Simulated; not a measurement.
Relaxation of CH₇BO₄Si (14 atoms, charge 0, multiplicity 1), to a largest force component of 0.02 eV/Å in at most 40 steps.

Computed with an electronic-structure code, RKS B3LYP-D4/STO-3G.

```xyz
14
Properties=species:S:1:pos:R:3
B -0.071 -1.738 -0.934
C -0.165 -0.678 0.285
O 0.549 -1.218 1.333
O -1.421 -0.443 0.669
Si 0.599 0.957 -0.259
O -0.320 1.655 -1.528
O 0.634 2.053 1.092
H -0.515 -2.767 -0.822
H 0.343 -1.367 -1.949
H 0.430 -0.640 2.163
H -1.829 -1.280 1.140
H 1.997 0.745 -0.675
H 0.131 2.479 -1.804
H -0.374 2.213 1.316
```

Problem. Where does it end, and by what steps?

Solution. It converged. Limits of this set-up: minimal basis. After 21 steps the energy has fallen by 3.035 eV; O4 moved furthest, 1.07 Å. Joined: B1–O4.

```tsv
step	energy less start (eV)	largest force component (eV/Å)	accepted
0	0.0000	7.839	yes
1	-0.9840	2.716	yes
2	-1.1454	0.841	yes
3	-1.1968	0.684	yes
4	-1.4020	1.174	yes
5	-1.8457	1.669	yes
6	-2.4005	1.454	yes
7	-2.3107	3.618	no
8	-2.5984	0.453	yes
9	-2.6498	0.303	yes
10	-2.7104	0.490	yes
11	-2.8419	0.459	yes
12	-2.9503	0.560	yes
13	-2.9918	0.380	yes
14	-3.0163	0.154	yes
15	-3.0276	0.152	yes
16	-3.0314	0.104	yes
17	-3.0335	0.080	yes
18	-3.0343	0.029	yes
19	-3.0348	0.028	yes
20	-3.0350	0.027	yes
21	-3.0352	0.017	yes
```

```xyz
14
Properties=species:S:1:pos:R:3
B -0.310 -1.909 -0.762
C 0.157 -0.752 0.204
O 0.203 -0.865 1.593
O -1.435 -0.865 -0.314
Si 0.748 1.004 -0.262
O -0.430 1.994 -0.990
O 0.845 1.509 1.413
H -0.482 -2.981 -0.326
H -0.072 -1.798 -1.904
H 0.431 0.154 1.863
H -1.869 -1.300 0.509
H 2.072 1.100 -0.849
H 0.068 2.533 -1.700
H 0.062 2.147 1.553
```

The run took 62 s on 1 thread of AMD EPYC 7B13 (Zen 3), on a shared host, peak memory 0.17 GiB.
